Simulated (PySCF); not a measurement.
Molecule: H2BSeO, charge -1, multiplicity 1. 
Coordinates optimised at B3LYP-D3(BJ)/def2-TZVP (unnamed code):
```
B
O 1 1.3815
H 2 0.9705 1 114.61
Se 1 2.1763 2 109.54 3 0.00
H 4 1.5126 1 106.36 2 0.00
```
Charge -1, spin multiplicity 1.

Dispersion corrections to the total energy (kcal/mol) from the dftd3 and dftd4 libraries through PySCF: D3(BJ) without and D4 with the three-body term, each with the damping fitted for the functional named.

```json
[
 {"functional": "LC-wPBE", "D3(BJ)": "-2.00", "D4": "-2.67"},
 {"functional": "HSE06", "D3(BJ)": "-1.40", "D4": "…"},
 {"functional": "PBE0", "D3(BJ)": "-1.78", "D4": "-1.98"},
 {"functional": "BLYP", "D3(BJ)": "-4.59", "D4": "-5.33"},
 {"functional": "B2GP-PLYP", "D3(BJ)": "…", "D4": "-0.98"},
 {"functional": "CAM-B3LYP", "D3(BJ)": "-1.68", "D4": "-2.01"},
 {"functional": "HF", "D3(BJ)": "…", "D4": "-8.69"}
]
```

### Question
Fill in the missing entries.

### Answer

- HSE06, D4: -1.84
- B2GP-PLYP, D3(BJ): -1.82
- HF, D3(BJ): -18.12
